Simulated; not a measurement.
`C[SiH]([AlH2])N[SiH3]` + `CCN` → `C[SiH](C)[AlH2]` + `NCN[SiH3]`  (formal exchange of groups at the Si–N bond)

Gas-phase electronic energies from the program, PBE0-D4/def2-TZVP geometries. CCSD(T)/CBS adds triple-zeta CCSD(T) − MP2 to the extrapolated MP2 energy (def2 sets, frozen cores). Functionals use def2-TZVPP. B3LYP here is the variant with VWN-RPA as its local correlation; programs differ in this. One conformer a species, not always the lowest. Close contacts that the SMILES don't draw, and that count in the energies: H···Al 2.00 Å in `C[SiH]([AlH2])N[SiH3]`.

```
          level  ΔE (kcal/mol)  difference from CCSD(T)/CBS
         PBE-D4           21.6                         -1.2
      r2SCAN-D4           22.6                         -0.2
        PBE0-D4           22.1                         -0.7
       B3LYP-D4           21.6                         -1.2
        ωB97X-V           21.6                         -1.2
        ωB97M-V           22.5                         -0.3
         B2PLYP           21.1                         -1.7
            PBE           20.5                         -2.3
           PBE0           21.2                         -1.6
  HF/def2-TZVPP           19.2                         -3.6
CCSD/def2-TZVPP           21.7                         -1.1
  HF/def2-QZVPP           19.4                         -3.4
 MP2/def2-QZVPP           23.3                          0.5
   HF/CBS(def2)           19.4                         -3.4
  MP2/CBS(def2)           23.4                          0.6
 CCSD/CBS(def2)           22.3                         -0.5
    CCSD(T)/CBS           22.8                            0
```

Largest T1 diagnostic among the species: 0.011.

The D4 term adds +1.8 kcal/mol with B3LYP and +0.9 kcal/mol with PBE0; it sums over pairs of atoms, weighted by their polarisabilities, and B3LYP, whose exchange is more repulsive, gets the larger term. In def2-TZVPP, CCSD(T) changes the Hartree–Fock value by +3.0 kcal/mol (the triples alone add +0.5 kcal/mol) and MP2 changes it by +3.7 kcal/mol.

CCSD(T)/CBS has its own doubt, a few kJ/mol and more with outer-core shells, so smaller differences from it don't rank the levels.

Wall times of runs on species here (10 to 15 atoms): PBE-D4/def2-TZVPP single point (4 runs), 1.2 to 2.7 s each on 2 to 4 threads, plus one NVIDIA H100 GPU for one of the runs; r2SCAN-D4/def2-TZVPP single point (4 runs), 2 to 5 s each on 2 to 4 threads, plus one NVIDIA H100 GPU for one of the runs; MP2/def2-QZVPP single point (4 runs), 4.5 to 25 s each on 2 to 4 threads, plus one NVIDIA H100 GPU for one of the runs; PBE0-D4/def2-TZVP vibrational analysis (2 runs), 47 s to 3.6 min each on 2 to 4 threads. They ran on various AMD EPYC and Arm Neoverse processors (where recorded). Some hosts and some GPUs were shared, and the program was a development build.
